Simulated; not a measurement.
Geometry optimisation, RHF/6-31G*.

Input file:

```yaml
crystal:
  periodic: [false, false, false]
  atoms:
    - { symbol: B, position_ang: [0.05449, -0.228618, 0.165912] }
    - { symbol: "N", position_ang: [0.040134, -0.33867, 1.649572] }
    - { symbol: H, position_ang: [-0.698187, -0.869595, 2.058097] }
    - { symbol: H, position_ang: [0.910199, -0.499458, 2.112654] }
    - { symbol: "N", position_ang: [1.21999, -0.099956, -0.587515] }
    - { symbol: H, position_ang: [2.105744, 0.061877, -0.161299] }
    - { symbol: H, position_ang: [1.205211, 0.105088, -1.56081] }
    - { symbol: Cl, position_ang: [-1.524841, -0.483268, -0.66739] }
    - { symbol: O, position_ang: [-0.432981, 2.320796, 0.550491] }
    - { symbol: H, position_ang: [-1.337102, 2.500256, 0.325305] }
    - { symbol: H, position_ang: [-0.466855, 1.848549, 1.398783] }
basis:
  gaussian: { orbitals: "6-31G*" }
hamiltonian:
  xc: hf
relax:
  f_tol: 0.03
  max_steps: 50
```

Command:

```bash
$ dft run input.yaml --threads 1 --pin off --max-ram 2048MiB --backend cpu --events-out ev --progress --plain --runs-dir out
```

**Question.** Where does it end, and by what steps?

**Answer.** It did not converge within its limit. The force dipped under the threshold on the way, but the program's further checks kept it going. After 49 steps the energy has fallen by 0.337 eV; Cl8 moved furthest, 2.36 Å.

```csv
step,energy less start (eV),largest force component (eV/Å),accepted
0,0.0000,1.877,yes
2,-0.1340,2.047,yes
4,-0.1927,1.433,yes
6,-0.2492,0.262,yes
8,-0.2533,0.185,yes
10,-0.2480,0.829,no
12,-0.2570,0.280,yes
14,-0.2581,0.121,yes
16,-0.2600,0.207,yes
18,-0.2625,0.112,yes
20,-0.2639,0.105,yes
22,-0.2656,0.247,yes
24,-0.2678,0.337,yes
26,-0.2706,0.669,yes
28,-0.2836,0.105,yes
30,-0.2959,0.307,yes
32,-0.3109,0.158,yes
34,-0.3145,0.085,yes
36,-0.3207,0.065,yes
38,-0.3241,0.102,yes
40,-0.3254,0.041,yes
42,-0.3283,0.299,yes
44,-0.3313,0.230,yes
46,-0.3345,0.184,yes
48,-0.3373,0.053,yes
49,-0.3375,0.045,yes
```

```xyz
11
Properties=species:S:1:pos:R:3
B 0.108 -0.864 0.111
N -0.292 -0.592 1.427
H -0.736 -1.269 2.004
H -0.072 0.271 1.876
N 0.773 0.053 -0.716
H 1.050 0.952 -0.387
H 1.077 -0.174 -1.634
Cl -0.286 -2.493 -0.574
O 0.077 2.540 1.115
H 0.130 3.445 1.395
H -0.755 2.449 0.667
```

Time of the run: 2.3 min on 1 thread of Arm Neoverse V1, with other jobs on the host, peak memory 0.17 GiB.
